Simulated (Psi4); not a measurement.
H2BBr2N, singlet, at a GFN2-xTB geometry.

Psi4 was given this input:
```
memory 2 GB

molecule mol {
0 1
B    -0.390224    0.347922   -0.340719
Br    1.341480   -0.042754   -0.996857
Br   -0.943243   -0.312313    1.344573
N    -1.254405    1.118422   -1.095266
H    -2.187291    1.360471   -0.801181
H    -1.019065    1.498302   -1.998402
}

set {
  basis aug-cc-pvdz
  reference rks
}

energy('r2scan')
print_variables()
```

### Question
What does this run give for the dipole moment, nuclear repulsion energy?

### Answer

The dipole moment comes out as 2.76 D and the nuclear repulsion energy comes out as 432.1675 Eh.
